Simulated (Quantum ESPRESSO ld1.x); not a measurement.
The fermium ion Fm45+, 55 electrons, occupied as [Kr] 4d10 4f9. Method: Dirac Kohn-Sham, PBEsol, spin-unpolarised, spherical densities, point nucleus; open shells are shared between the two j in proportion to 2j + 1; computed with ld1.x of Quantum ESPRESSO 7.5.

Spin-orbit splittings of the eigenvalues, e(l+1/2) - e(l-1/2), with zeta = 2 splitting/(2l+1) and mean radii in bohr:

shell  occ.  splitting (eV)  zeta (eV)  <r> j=l-1/2  <r> j=l+1/2
2p        6            5858       3906      0.03948      0.05087
3p        6            1391      927.1       0.1204       0.1405
3d       10           267.6      107.0       0.1204       0.1262
4p        6           408.2      272.2       0.2674       0.3016
4d       10           75.73      30.29       0.2916       0.3009
4f        9           22.63      6.465       0.2761       0.2802

The run behind this needed 0.73 s of wall time on one thread (processor not recorded).
